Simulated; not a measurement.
C$_{8}$H$_{9}$, charge +1, singlet, at a GFN2-xTB geometry (a state made from the parent by changing its charge); BLYP/STO-3G.

Input for the program:
Input:
```yaml
crystal:
  periodic: [false, false, false]
  atoms:
    - {symbol: C, position_ang: [2.96630192, -0.18239839, 0.33901640]}
    - {symbol: C, position_ang: [1.49909473, -0.08997287, 0.20555218]}
    - {symbol: C, position_ang: [0.80282385, -0.16414967, -1.04308703]}
    - {symbol: C, position_ang: [-0.56080538, -0.07822038, -1.19432496]}
    - {symbol: C, position_ang: [-1.41522483, 0.09389065, -0.11122668]}
    - {symbol: C, position_ang: [-2.89284472, 0.19129128, -0.19272199]}
    - {symbol: C, position_ang: [-0.79570336, 0.17616973, 1.16783160]}
    - {symbol: C, position_ang: [0.51513597, 0.07047083, 1.08054290]}
    - {symbol: H, position_ang: [3.44044816, -0.34368133, -0.62432646]}
    - {symbol: H, position_ang: [3.22738865, -1.00467227, 1.00501912]}
    - {symbol: H, position_ang: [3.35699440, 0.73691049, 0.77566619]}
    - {symbol: H, position_ang: [1.45174738, -0.29773502, -1.89824231]}
    - {symbol: H, position_ang: [-0.97660257, -0.14730650, -2.18924576]}
    - {symbol: H, position_ang: [-3.24831838, 1.12135221, 0.24874864]}
    - {symbol: H, position_ang: [-3.36535639, -0.63045357, 0.34467698]}
    - {symbol: H, position_ang: [-3.21426591, 0.15506552, -1.23038710]}
    - {symbol: H, position_ang: [-1.38470460, 0.30803328, 2.05859603]}
basis:
  gaussian:
    orbitals: STO-3G
hamiltonian:
  xc: blyp
total_charge: 1
```

Task: Write the output that the program gives for this input, abridged.

Result: 
```
Functional definition: BLYP
692 factors; integrals over basis functions are off by at most 5.2e-5 eV
mean field evaluation 1: about -8325.1490 eV, gradient 1.9e1 eV
mean field evaluation 2: about -8297.1168 eV, gradient 7.4e1 eV
mean field evaluation 4: about -8326.1442 eV, gradient 8.4e0 eV
mean field evaluation 8: about -8326.0970 eV, gradient 3.6e-1 eV
mean field evaluation 16: about -8326.0975 eV, gradient 5.8e-5 eV
mean field -8326.09752998 eV, -305.9784405951 hartree, gradient 5.8e-5 eV, S^2 0.000000; 1 other end points of the search recorded, 0 dependent functions left out
reference -8326.09787722 eV, -305.9784533560 hartree; 28, 28 occupied and 21, 21 virtual orbitals, 692 factors
Total energy: -8326.09787722 eV, -305.9784533560 hartree
```
